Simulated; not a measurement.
Ionisation ladder of einsteinium, from Es I to Es VII. Each ion is in the ground configuration listed by NIST, and IE = E(next ion) - E(this ion). Method: scalar-relativistic Kohn-Sham, BLYP, spin-polarised, spherical densities, point nucleus; open shells are filled with parallel spins first (spin-orbit coupling, left out, can overturn this in heavy ions); computed with a radial shooting solver on a logarithmic mesh with Libxc functionals.

species,configuration,E (hartree),"IE, Delta-SCF (eV)",-e(HOMO) (eV),HOMO,<r> HOMO (bohr),"IE, NIST (eV)",kind,error (eV)
Es I,[Rn] 5f11 7s2,-33832.4676,6.460,3.383,5f down,1.18,6.368,exp.,+0.092
Es II,[Rn] 5f11 7s1,-33832.2302,12.810,9.815,7s up,3.49,12.2,semi-emp.,+0.610
Es III,[Rn] 5f11,-33831.7594,25.044,17.949,5f down,1.16,22.7,semi-emp.,+2.344
Es IV,[Rn] 5f10,-33830.8391,40.215,32.331,5f down,1.10,38.8,semi-emp.,+1.415
Es V,[Rn] 5f9,-33829.3612,56.742,48.223,5f down,1.06,54,theory,+2.642
Es VI,[Rn] 5f8,-33827.2760,74.414,65.351,5f down,1.03,71,theory,+3.414
Es VII,[Rn] 5f7,-33824.5413,98.177,88.390,5f up,0.984,97,theory,+1.177

Reference values: NIST Atomic Spectra Database (exp. = measured, semi-emp. = semi-empirical, theory = theoretical value adopted there). Errors are taken from the NIST values before rounding. The ionisation energy per charge of the ion left behind rises most, in proportion, at Es III ([Rn] 5f11), from 6.405 to 8.348 eV. Against the entries that are not theoretical the mean signed error is +5.1 % and the largest +10.3 %. Open shells are spherical and high-spin; term and fine-structure splittings are not resolved. Spin-orbit splitting is averaged out at the scalar-relativistic level.

Run times: 8 timed runs behind this needed 0.39 to 3.9 s of wall time each (median 0.41 s), on one thread (processor not recorded).
